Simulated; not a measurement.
Program: an electronic-structure code. Geometries: PBE0-D4/def2-TZVP. ΔE: electronic, gas phase. CBS: MP2 limit from def2 TZ/QZ plus the TZ coupled-cluster correction, frozen cores. This one scheme is used for every species. Functionals use def2-TZVPP. HSE06 is defined as in plane-wave codes. One conformer a species, not always the lowest.

Consider the formal exchange of groups at a C–C bond: `C=C(CC)C(=O)O` + ethylene → `C=CC(=C)CC` + `O=CO`.

(1) Is it downhill or uphill in electronic energy at CCSD(T)/CBS, and by how much? (Estimate.)

(2) What do these levels give: B97M-V, r2SCAN0-D4, HSE06-D4, CAM-B3LYP-D4, ωB97X-V, PBE-QIDH, PBE0, HSE06, CCSD(T)/def2-SVP, HF/def2-QZVPP, HF/CBS(def2), CCSD/CBS(def2)? (An estimate is asked.)

Largest T1 diagnostic among the species: 0.016.

Answers

(1) The program gave: Uphill: ΔE = +0.07 eV.

(2) Computed: B97M-V 0.06, r2SCAN0-D4 0.07, HSE06-D4 0.03, CAM-B3LYP-D4 0.09, ωB97X-V 0.10, PBE-QIDH 0.05, PBE0 0.05, HSE06 0.04, CCSD(T)/def2-SVP 0.11, HF/def2-QZVPP 0.14, HF/CBS(def2) 0.14, CCSD/CBS(def2) 0.09 eV.

From PBE to PBE0 (25 % exact exchange), in def2-TZVPP and without D4, ΔE moves by +0.03 eV. Leaving LDA and LC-ωPBE aside and taking each functional with its dispersion term where it has one, the values, not all of them listed here, spread over 0.13 eV, from revPBE-D4 to ωB97X-V. At CCSD(T), def2-SVP lies +0.04 eV from the extrapolated value and def2-TZVPP −0.01 eV.

Wall times of runs on species here (5 to 16 atoms): CCSD(T)/def2-SVP single point (4 runs), 0.35 to 2.5 s each on 2 threads, plus one NVIDIA H100 GPU for 2 of the runs; CCSD(T)/def2-QZVPP single point (2 runs), 7 s to 8 min each on 2 threads, plus one NVIDIA H100 GPU for one of the runs. They ran on AMD EPYC or AMD EPYC 7R13. The hosts and some GPUs were shared with other jobs. The program was a development build.
